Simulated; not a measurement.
Polarisability of the radium ion Ra+, [Rn] 7s1, at imaginary frequency. Method: non-relativistic Kohn-Sham, PBE, spin-polarised, spherical densities, point nucleus; open shells are filled with parallel spins first (spin-orbit coupling, left out, can overturn this in heavy ions); relativity is left out, which matters for an element this heavy; computed with a radial shooting solver on a logarithmic mesh with Libxc functionals. Response by self-consistent Sternheimer equations with the Hartree and adiabatic LDA kernel.

w (hartree),alpha1(iw) (bohr^3)
0.00266,167.6
0.0143,163.2
0.0360,143.0
0.0697,103.6
0.118,64.43
0.186,39.12
0.280,25.25
0.413,17.30
0.605,11.93
0.892,7.806
1.35,4.695
2.12,2.570
3.59,1.237
6.94,0.4602
17.5,0.1068

Static values: alpha1 = 167.7 bohr^3 (24.85 angstrom^3; uncoupled 225.4). C6 = 2082, triple-dipole C9 = 240800 atomic units. One-pole (London) frequency 4 C6 / (3 alpha1^2) = 0.099 hartree, against 0.265 for minus the highest occupied eigenvalue.

Run time: the run behind this took 2.1 s of wall time on one thread (processor not recorded).
